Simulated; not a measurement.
The numbers below are computed, except where a source is named.
Spin polarisation of the 6d3 shell in the seaborgium ion Sg+. Start: [Rn] 5f14 6d(up 1.5, down 1.5) 7s2; electrons of 6d are moved from spin down to spin up, other shells keep equal spins. Level of theory: scalar-relativistic Kohn-Sham, PBE, spin-polarised, spherical densities, point nucleus (a radial shooting solver on a logarithmic mesh with Libxc functionals).

| moment (Bohr magnetons) | E - E(0) (eV) | e(6d up) (eV) | e(6d down) (eV) | 7s down minus up (eV) | 5f down minus up (eV) | 6p down minus up (eV) |
|---|---|---|---|---|---|---|
| 0 | 0.000 | -11.807 | -11.807 | 0.000 | 0.000 | 0.000 |
| 0.75 | -0.083 | -12.018 | -11.575 | 0.379 | 0.080 | 0.325 |
| 1.5 | -0.332 | -12.207 | -11.321 | 0.761 | 0.161 | 0.651 |
| 2.25 | -0.748 | -12.377 | -11.044 | 1.145 | 0.242 | 0.978 |
| 3 | -1.331 | -12.525 | -10.745 | 1.532 | 0.323 | 1.307 |

At moment 3 the spin-polarisation energy is -1.331 eV and the 6d exchange splitting 1.780 eV, that is 0.593 eV per Bohr magneton; E = -I m^2/4 would give I = 0.592 eV.

Time and hardware: 5 timed runs behind this took 0.43 to 0.45 s of wall time each (median 0.44 s), on one thread (processor not recorded).
